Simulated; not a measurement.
The gradient vanishes at this geometry of C3H6Al2 (point group C1).

```xyz
11

Al     2.3661    -0.3173     0.0429
C      0.4869    -0.6508    -0.0837
C     -0.5155    -1.2717    -0.6201
C     -0.9941    -0.3421     0.4376
Al    -1.6740     1.4354     0.0917
H      3.3293    -0.9912    -1.0182
H      2.9075     0.6239     1.1952
H     -0.8493    -2.0164    -1.3262
H     -1.2598    -0.8252     1.3834
H     -1.1419     2.1841    -1.2089
H     -2.6553     2.1712     1.1063
```
Charge 0, spin multiplicity 1.

Question: Minimum or saddle, according to PBE0/def2-TZVP, restricted?

Answer: Minimum. Modes (cm⁻¹): 55, 89, 124, 159, 211, 244, 429, 501, 541, 597, 610, 658, 752, 771, 783, 803, 968, 1031, 1109, 1257, 1760, 1899, 1906, 1933, 1941, 3034, 3262. Another start of this set ends 10.2 kcal/mol lower at this level ([AlH2][C]1C[C]1[AlH2]; Cs). The multiplicity was held at 1; other spin states were not compared, and one may lie lower.
